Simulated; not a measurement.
Results of a calculation; reference values are marked as such.
The roentgenium ion Rg0.6+, configuration [Rn] 5f14 6d10 7s(up 0.4, down 0) (fractional occupations, a model configuration).

Code: a radial shooting solver on a logarithmic mesh with Libxc functionals. Model: scalar-relativistic Kohn-Sham, PBE, spin-polarised, spherical densities, finite nucleus; Fermi nuclear charge, rms radius 6.05 fm (estimated from 0.836 A^(1/3) + 0.57 fm).

Energy parts (hartree):
| part | energy |
|---|---|
| total | -45780.9158 |
| kinetic | 60104.5210 |
| electron-nucleus | -121566.6753 |
| Hartree | 16352.0304 |
| exchange-correlation | -670.7918 |

Orbitals (lengths in bohr, moments of r in powers of bohr):
| orbital | occ. | eigenvalue (hartree) | <r^2> |
|---|---|---|---|
| 1s up | 1 | -6889.964 | 0.0001453 |
| 1s down | 1 | -6889.963 | 0.0001453 |
| 2s up | 1 | -1396.189 | 0.002114 |
| 2s down | 1 | -1396.189 | 0.002114 |
| 2p up | 3 | -1056.083 | 0.002181 |
| 2p down | 3 | -1056.083 | 0.002181 |
| 3s up | 1 | -373.1155 | 0.01374 |
| 3s down | 1 | -373.1154 | 0.01374 |
| 3p up | 3 | -282.2534 | 0.01639 |
| 3p down | 3 | -282.2533 | 0.01639 |
| 3d up | 5 | -225.9454 | 0.01399 |
| 3d down | 5 | -225.9454 | 0.01399 |
| 4s up | 1 | -105.8844 | 0.06143 |
| 4s down | 1 | -105.8842 | 0.06143 |
| 4p up | 3 | -76.47331 | 0.07744 |
| 4p down | 3 | -76.47314 | 0.07744 |
| 4d up | 5 | -55.04296 | 0.08355 |
| 4d down | 5 | -55.04277 | 0.08355 |
| 4f up | 7 | -34.99266 | 0.07576 |
| 4f down | 7 | -34.99249 | 0.07576 |
| 5s up | 1 | -27.11756 | 0.2380 |
| 5s down | 1 | -27.11736 | 0.2380 |
| 5p up | 3 | -17.36752 | 0.3188 |
| 5p down | 3 | -17.36727 | 0.3188 |
| 5d up | 5 | -9.60989 | 0.4112 |
| 5d down | 5 | -9.60950 | 0.4112 |
| 6s up | 1 | -4.81271 | 1.008 |
| 6s down | 1 | -4.81229 | 1.008 |
| 5f up | 7 | -2.50858 | 0.6214 |
| 5f down | 7 | -2.50812 | 0.6213 |
| 6p up | 3 | -2.25290 | 1.613 |
| 6p down | 3 | -2.25169 | 1.610 |
| 7s up | 0.4 | -0.48326 | 7.023 |
| 7s down | 0 | -0.47321 | 7.048 |
| 6d up | 5 | -0.42242 | 3.899 |
| 6d down | 5 | -0.41628 | 3.875 |

The highest occupied level is 6d down at -11.328 eV. The configuration is held as typed, so some empty levels lie below it. The spin density at the nucleus is 615.0 e/bohr^3 (1s 1.9, 2s 0.7, 3s 0.2, 4s -0.1, 5s 0.3, 6s 0.7, 7s 611.3). Summed over all electrons, <r^2> = 71.33 bohr^2, which gives a Langevin (diamagnetic) susceptibility term of -56.5 x 10^-6 cm^3/mol. The electron density at the nucleus is 3.697e+07 e/bohr^3 (large components only). Spin moment in Bohr magnetons: 0.4. The density falls to 0.001 e/bohr^3 at r = 4.14 bohr.

Run time: the calculation behind this took 0.29 s of wall time on one thread (processor not recorded).
